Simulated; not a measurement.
Exchange energies: the exact (Fock) value of the Kohn-Sham orbitals and density-functional approximations, as 100 (|E| - |E exact|)/|E exact|, negative where the magnitude is too small. Species: Am [Rn] 5f7 7s2; Cn [Rn] 5f14 6d10 7s2. Calculated with a radial shooting solver on a logarithmic mesh with Libxc functionals: non-relativistic Kohn-Sham, exchange-only PBE, spin-polarised, spherical densities, point nucleus. Every spin shell is full or empty, so the densities are truly spherical. Functionals are evaluated on that one density, not self-consistently.

functional,Am,Cn
exact (hartree),-454.699,-595.188
LDA,-3.51,-3.28
PBE,-0.32,-0.35
PW91,+0.05,+0.01
OPTX,+2.10,+2.25
AM05,-3.35,-3.14
B86b,-0.01,-0.05
EV93,-0.55,-0.61
APBE,+0.22,+0.15
SCAN,+0.02,-0.06
Tao-Mo,-0.82,-0.84
MVS,+0.04,0.00

Time and hardware: of two timed runs behind this, the shorter took 0.37 s of wall time and the longer 0.4 s, on one thread (processor not recorded).
